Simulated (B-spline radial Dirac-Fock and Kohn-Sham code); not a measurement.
**How the levels of uranium move as electrons are removed**

Level of theory: Dirac-Fock ΔSCF + Breit + QED; a B-spline atomic structure program. Each ion is free and in its tabulated ground configuration. Correlation energy is missing from these numbers.

Reference: U³⁴⁺, [Kr] 4d10 4f12, with 2s 22896.7 eV, 2p1/2 22085.2 eV, 3s 6659.3 eV, 3d3/2 4836.1 eV, 4p1/2 2325.1 eV. Shifts from it, in eV (a dash: the subshell is empty, belongs to an open shell averaged over j, or its hole state is left out as unreliable):

```tsv
ion	configuration	2s	2p1/2	3s	3d3/2	4p1/2
U³⁵⁺	[Kr] 4d10 4f11	+76.6	+76.2	+76.8	+76.6	+65.8
U³⁶⁺	[Kr] 4d10 4f10	+154.6	+153.9	+155.1	+154.6	+132.5
U³⁷⁺	[Kr] 4d10 4f9	?	?	?	?	?
U³⁸⁺	[Kr] 4d10 4f8	+315.3	+313.8	+315.7	+314.8	+268.7
U³⁹⁺	[Kr] 4d10 4f7	+397.8	+395.9	+398.1	+397.0	+338.0
U⁴⁰⁺	[Kr] 4d10 4f6	+481.9	+479.5	+481.9	+480.6	+408.3
U⁴¹⁺	[Kr] 4d10 4f5	+567.4	+564.6	+567.0	+565.5	+479.3
U⁴²⁺	[Kr] 4d10 4f4	+654.4	+651.2	+653.4	+651.8	+551.3
```

**Question.** Give the missing shifts for U³⁷⁺.

**Answer.** 2s +234.2, 2p1/2 +233.1, 3s +234.7, 3d3/2 +234.0, 4p1/2 +200.2 (eV).

Values without a named source are computed, but for edge energies of neutral atoms, which are taken from tables.
